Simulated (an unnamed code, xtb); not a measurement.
One start relaxed at several levels (xtb for GFN2-xTB, else the unnamed code in def2-TZVP; the unnamed code runs restricted): Cl3Cu3, start arrangement: linear chain, atoms in the order Cu-Cl-Cu-Cl-Cu-Cl.

```xyz
6

Cu    -1.7804    -3.7740    -3.9724
Cl    -1.0682    -2.2644    -2.3835
Cu    -0.3561    -0.7548    -0.7945
Cl     0.3561     0.7548     0.7945
Cu     1.0682     2.2644     2.3835
Cl     1.7804     3.7740     3.9724
```
Charge 0, spin multiplicity 1.

The start has about C∞v symmetry, which a relaxation tends to keep; saddle points are then followed down their imaginary modes, and whether a run stops on one can hang on numerical noise. Bonds are judged by distance (1.2 times the sum of covalent radii, 1.32 for bridging hydrogen, 1.5 where pieces are held stiffly; atoms across a flat four-ring of two O, N, S or halogen bridges, and doubly bridged s-block atoms, are not joined).

| level | first stationary point | lowering from it (kcal/mol) | final structure | point group | Cl–Cu bonds (Å) | Cu–Cu bonds (Å) | lowest mode (cm⁻¹) | rough cost (core-s, shared machine) |
|---|---|---|---|---|---|---|---|---|
| GFN2-xTB | saddle of order 4, 55i, 54i, 30i, 30i cm⁻¹ | 8.9 | planar, 7 bonds (1 Cl with 1 neighbour, 2 Cl with 2 neighbours, 1 Cu with 2 neighbours, 1 Cu with 3 neighbours, 1 Cu with 4 neighbours) | Cs | 2.039 to 2.121 | 2.457 to 2.584 | 10 | - |
| PBE0-D3(BJ) | (withheld) | (withheld) | (withheld) | (withheld) | (withheld) | (withheld) | 79 | 3000 |

### Question
Estimate the withheld PBE0-D3(BJ) entries.

### Answer

- PBE0-D3(BJ), first stationary point: saddle of order 4, 74i, 74i, 58i, 58i cm⁻¹
- PBE0-D3(BJ), lowering from it (kcal/mol): 72.0
- PBE0-D3(BJ), final structure: planar, 9 bonds (3 Cl with 2 neighbours, 3 Cu with 4 neighbours)
- PBE0-D3(BJ), point group: D3h
- PBE0-D3(BJ), Cl–Cu bonds (Å): 2.178
- PBE0-D3(BJ), Cu–Cu bonds (Å): 2.621

GFN2-xTB: Another start of this set ends 40.1 kcal/mol lower at this level (planar, 9 bonds (3 Cl with 2 neighbours, 3 Cu with 4 neighbours); D3h).
